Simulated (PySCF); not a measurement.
**Distorted geometries of [Ce(CN)3]+**

[Ce(CN)3]+ (singlet). PySCF 2.14.0, RKS PBE, Ce lcecp-2-SVP with ECP46, C def2-SVP, N def2-SVP; non-relativistic Hamiltonian with scalar-relativistic core potentials where named; density fitting; no spin-orbit coupling. Relaxed geometry:

```xyz
7

Ce    0.0000    0.0000   -0.8835
C     2.0833    0.0000    0.0274
N     3.1462    0.0000    0.5544
C    -1.0417    1.8042    0.0274
N    -1.5731    2.7246    0.5544
C    -1.0416   -1.8042    0.0274
N    -1.5731   -2.7247    0.5544
```

**Question.** Order these distorted geometries by energy above the relaxed one, lowest first.
A.
```xyz
7

Ce   -0.0337   -0.1987   -0.9237
C     1.9907   -0.0816   -0.1063
N     3.0628    0.0687    0.5550
C    -1.1096    1.9179   -0.1149
N    -1.5435    2.8514    0.5776
C    -0.9107   -1.8361    0.0770
N    -1.4559   -2.7217    0.7973
```
B.
```xyz
7

Ce    0.0415   -0.0343   -1.0377
C     2.4554   -0.0766    0.0260
N     3.1954    0.1221    0.4675
C    -1.0849    1.8274    0.2546
N    -1.6967    2.7850    0.4005
C    -1.2949   -1.8301    0.0487
N    -1.6158   -2.7936    0.7023
```
C.
```xyz
7

Ce   -0.0661    0.0640   -0.8512
C     1.9504    0.1068    0.1189
N     3.0645    0.0067    0.4771
C    -0.9655    1.6978   -0.0037
N    -1.3980    2.6712    0.6337
C    -1.1718   -1.7487   -0.0289
N    -1.4136   -2.7977    0.5161
```

**Answer.** C (0.69 eV), A (1.30 eV), B (11.39 eV).

**Question.** Which forces (eV/Å) act in the one that lies 11.39 eV up?

**Answer.** 
```
Ce   -0.01   0.06   3.77
C   -78.43 -20.00 -46.29
N    75.91  20.10  45.15
C     3.78  -6.00  -2.34
N    -2.64   4.15   0.83
C     0.99   0.10  -0.06
N     0.40   1.58  -1.07
```
Forces carry noise of the integration grid, about 0.01 to 0.03 eV/Å.

Run times: 4 timed runs behind this (inputs of 7 atoms) took 5.8 to 93 s of wall time each, on 2 threads of Arm Neoverse V2. The hosts were shared with other jobs.
